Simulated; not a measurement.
A geometry optimisation was started from the structure below. C2H10OSi2 (intended: SMILES COC[SiH2][SiH3]), H12 moved onto O2.

```xyz
15

C      2.2659    -0.4079    -0.2137
O      1.0243     0.2374    -0.0453
C      0.2921    -0.4218     0.9632
Si    -1.3596     0.4250     1.1585
Si    -2.4949     0.2899    -0.7600
H      2.8707    -0.3693     0.7198
H      2.1305    -1.4612    -0.5464
H      2.8354     0.1225    -1.0042
H      0.8185    -0.3653     1.9419
H      0.0966    -1.4832     0.6914
H     -1.1488     1.8379     1.5063
H      0.8919     0.8175    -0.8738
H     -2.7011    -1.1247    -1.1038
H     -1.7250     0.9466    -1.8267
H     -3.7965     0.9566    -0.6073
```
Charge 0, spin multiplicity 1.

### Question
Describe the outcome of relaxing it with PBE0/def2-TZVP, restricted.

### Answer
After 143 energy evaluations the energy has fallen by 309.1 kJ/mol and it ends as a complex of CH6Si2 + CH4O (closest contact C3···H12 2.5 Å), SMILES C=[SiH][SiH3].CO. Against the start: No longer counted as bonds: O2–C3 (1.41 → 3.37 Å). The end point (C1): minimum of the loosely bound pieces.

Final geometry:
```xyz
15

C      2.2284    -0.5541    -0.9606
O      1.4762     0.5367    -0.4849
C     -0.4857    -0.4290     2.0788
Si    -1.4264     0.7083     1.2139
Si    -1.9187     0.4559    -1.0459
H      2.5054    -0.3337    -1.9923
H      3.1497    -0.7045    -0.3849
H      1.6567    -1.4911    -0.9544
H     -0.2339    -0.3042     3.1265
H     -0.1557    -1.3614     1.6318
H     -1.8794     1.9372     1.9132
H      1.1938     0.3523     0.4202
H     -1.3200    -0.8182    -1.5150
H     -1.3948     1.6075    -1.8206
H     -3.3957     0.3981    -1.2260
```

Another start of this set ends 112.1 kJ/mol lower at this level (the intended structure, SMILES COC[SiH2][SiH3]; C1). On the way the run lingered on a plateau 137.8 kJ/mol above its end. Distances between the pieces and their soft modes are only loosely converged. Bonds are judged by distance (1.2 times the sum of covalent radii, 1.32 for bridging hydrogen, 1.5 where pieces are held stiffly; atoms across a flat four-ring of two O, N, S or halogen bridges, and doubly bridged s-block atoms, are not joined).
